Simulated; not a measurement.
Reactions of `CS[SiH2][SiH3]`.

Isolated molecules relaxed with PBE0-D4/def2-TZVP; ΔE leaves out vibrations. CCSD(T)/CBS adds triple-zeta CCSD(T) − MP2 to the extrapolated MP2 energy (def2 sets, frozen cores). This one scheme is used for every species. DFT in def2-TZVPP. def2 core potentials past Kr. For I, In, Se outer-core shells are correlated without core-valence functions, which leaves a few kJ/mol of doubt a bond. Scalar relativity is left out up to krypton. Each species was taken in one conformer, which may not be the lowest. Close contacts that the SMILES don't draw, and that count in the energies: In···S 2.82 Å in `CS[SiH]([SiH3])[CH2][InH2]`.

```csv
reaction,B2PLYP (kcal/mol),CCSD(T)/CBS(def2) (kcal/mol)
`CS[SiH2][SiH3]` + `OCF` → `FCO[SiH3]` + `CS[SiH3]`,-19.9,-18.4
`CS[SiH2][SiH3]` + `[AlH2][CH2][InH2]` → `CS[SiH]([SiH3])[CH2][InH2]` + `[AlH3]`,-2.9,-7.5
`CS[SiH2][SiH3]` + `C[O][Zn][NH2]` → `CS[SiH2][SiH2]N` + `C[O][ZnH]`,-7.4,-7.4
`CS[SiH2][SiH3]` + H₂S → `CS[SiH2]S` + SiH₄,-15.9,-15.4
`CS[SiH2][SiH3]` + silanol → `[SiH3]O[SiH2][SiH3]` + CH₃SH,-10.5,-9.5
`CS[SiH2][SiH3]` + HI → `CS[SiH2]I` + SiH₄,-21.9,-22.5
`CS[SiH2][SiH3]` + `O[SiH2]O` → `O[SiH2]O[SiH2][SiH3]` + CH₃SH,-10.0,-9.1
`CS[SiH2][SiH3]` → SiH₄ + `CS[SiH]`,34.5,37.5
`CS[SiH2][SiH3]` + H₂Se → `CS[SiH2][SeH]` + SiH₄,-15.8,-16.0
`CS[SiH2][SiH3]` → `C[SiH2]S[SiH3]`,-28.2,-28.4
```

Largest T1 diagnostic: 0.017, for `C[O][ZnH]`.

Wall-clock times of runs on species here (2 to 17 atoms): PBE0-D4/def2-TZVPP single point (24 runs), 0.25 to 4.4 s each on 2 to 4 threads, plus one NVIDIA H100 GPU for 2 of the runs; PBE0-D4/def2-TZVP vibrational analysis (19 runs), 2.9 s to 2.7 min each on 2 to 4 threads. They ran on various AMD EPYC, Arm Neoverse and Intel Xeon processors (where recorded). Some hosts and some GPUs were shared, so the times are rough. The program was a development build.
